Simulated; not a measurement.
The numbers below are computed, except where a source is named.
Species: S IV. Configuration: [Ne] 3s1 3p1 4f1 (not the ground configuration). Code: a radial shooting solver on a logarithmic mesh with Libxc functionals. Model: non-relativistic Kohn-Sham, PBEsol, spin-polarised, spherical densities, point nucleus; open shells are filled with parallel spins first.

X-ray form factor f0, the Fourier transform of the density (f0(0) = 13):

sin(theta)/lambda (1/angstrom),f0 (electrons)
0.05,12.565
0.1,11.700
0.15,10.926
0.2,10.272
0.25,9.650
0.3,9.047
0.4,7.972
0.5,7.058
0.6,6.226
0.8,4.722
1,3.518
1.25,2.507
1.5,1.924
2,1.407

Timing: the run behind this took 0.1 s on one thread (processor not recorded).
